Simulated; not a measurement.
**Which isomer of BFH4NSi+ gives these data?**

These gas-phase data were calculated for one isomer of BFH4NSi+ at B3LYP-D3(BJ)/6-311G** (harmonic, unscaled wavenumbers; equilibrium rotational constants with average atomic masses):

```
rotational constants            : 23.99, 2.485, 2.316 GHz
all wavenumbers above 1500 cm⁻¹ : 3499, 2335, 2323, 2289, 1966
```

Candidates:

(1) `FB[NH+]=[SiH2]`, a singlet
(2) `FB=[NH+][SiH3]`, a singlet
(3) `B=[NH+][SiH2]F`, a singlet

Which structure fits?

Candidate (2). No mode falls between 2350 and 2900 cm⁻¹, where the B–H stretch of (1), (3) would stand.

The same quantities for all candidates:

```
     rotational constants (GHz)   wavenumbers above 1500 cm⁻¹  E above the lowest, B3LYP-D3(BJ)/6-311G** (kcal/mol)
(1)         15.01, 3.742, 2.995        3525, 2756, 2378, 2316                                                   0.0
(2)         23.99, 2.485, 2.316  3499, 2335, 2323, 2289, 1966                                                   7.3
(3)         10.57, 5.187, 3.641  3488, 2892, 2370, 2333, 1571                                                   6.7
```

Harmonic stretches to hydrogen usually lie a few per cent above observed fundamentals. Each candidate is one conformer. Programs: an electronic-structure code.

Cost: 6 timed runs behind this (inputs of 8 atoms) needed 13 to 51 s of wall time each (median 33 s), on 2 threads of Arm Neoverse V2. Launch command: `dft run input.yaml --threads 2 --pin off --max-ram 4350MiB --events-out events.jsonl --progress --plain --runs-dir runs`. The hosts were shared with other jobs. The program was a development build.
